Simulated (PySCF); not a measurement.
**Computed structure and properties of [Dy(ox)]+**

System: [Dy(ox)]+ (singlet in the valence; each metal's 4f electrons, 9 of them, lie in its core potential, out of spins and levels); start: template (C2v). Method: PySCF 2.14.0, RKS BP86, Dy lcecp-1-SVP with ECP55, O def2-SVP, C def2-SVP; non-relativistic Hamiltonian with scalar-relativistic core potentials where named; density fitting; no spin-orbit coupling.

Input of the relaxation:

```python
mol = gto.M(atom='''
Dy     0.00000     0.00000    -1.11286
O      1.33000    -0.00000     0.94174
O     -1.33000     0.00000     0.94174
C      0.78000    -0.00000     2.09174
C     -0.78000     0.00000     2.09174
O      1.35000    -0.00000     3.19174
O     -1.35000     0.00000     3.19174''',
    basis={'Dy': 'lcecp-1-SVP', 'O': 'def2-SVP', 'C': 'def2-SVP'},
    ecp={'Dy': 'lcecp-1-SVP'},
    charge=1, spin=0)
mf = dft.RKS(mol, xc='B88,P86')
mf.grids.atom_grid = (50, 194)  # f atoms: unpruned, at least (60, 302)
mf = mf.density_fit()  # fitting sets: Dy AutoAux, O def2-universal-JKFIT, C def2-universal-JKFIT
mf.conv_tol = 1e-08; mf.max_cycle = 55
mf.kernel(dm0)  # dm0: converged density of the start geometry
# quasi-Newton relaxation in Cartesian coordinates to a largest gradient under 0.00045 Eh/bohr, steps kept in the point group
```

Run from Python with OMP_NUM_THREADS=2; the lines above give its settings. Where DIIS fails, smearing, a level shift and second-order steps follow.
It took 51 s on 2 threads of Arm Neoverse V1, on a shared host, from the converged density of the start.

Course of the relaxation:

```csv
step,energy above end (eV),largest force component within the symmetry (eV/Å)
0,2.6275,5.499
1,1.3556,5.658
2,0.1373,1.794
3,0.0494,1.343
4,0.0091,0.449
5,0.0010,0.111
6,0.0002,0.095
7,0.0000,0.016
8,0.0000,0.002
```

Relaxed geometry (C2v):

```xyz
7

Dy    0.0000    0.0000   -0.7456
O     1.2686    0.0000    0.8096
O    -1.2686    0.0000    0.8096
C     0.7937    0.0000    2.1273
C    -0.7937    0.0000    2.1273
O     1.4709    0.0000    3.1047
O    -1.4709    0.0000    3.1047
```

```
    contact      Å
Dy1–O2 (ox)  2.007
```

On the finer grid (75, 302):

- HOMO: -10.89 eV
- LUMO: -8.65 eV
- Dipole about the centre of mass: 9.98 D
- Set of Mulliken populations of Dy1 outside the core potential: s 2.19, p 6.11, d 1.25, f 0.06
- D3(BJ) dispersion energy (not in the energies): -0.315 eV

```
atom  Mulliken (e)  Löwdin (e)  spin (e)
 Dy1          1.38        1.14      0.00
  O2         -0.37       -0.17      0.00
  O3         -0.37       -0.17      0.00
  C4          0.19        0.09      0.00
  C5          0.19        0.09      0.00
  O6         -0.02        0.01      0.00
  O7         -0.02        0.01      0.00
```

The 4f levels lie in the core potential and are missing. Their spin isn't counted.

On the grid (50, 194), as all that follows. Harmonic modes: a minimum; lowest 90 cm⁻¹ (negative: unstable), highest 1872 cm⁻¹, zero-point energy 0.668 eV.

Rigid scan of ox along the line from its metal, all other atoms held (where the atom bridges, its other bond changes as well):

```csv
distance to the donors' midpoint (Å),energy (eV)
1.26,1.856
1.36,0.760
1.46,0.174
1.56,0.000
1.66,0.143
1.76,0.519
1.86,1.052
2.01,2.023
```

One start shape was tried, so this needn't be the lowest isomer.

An lcecp potential fixes the number of 4f electrons, so in runs with it no electron can move into or out of that shell.
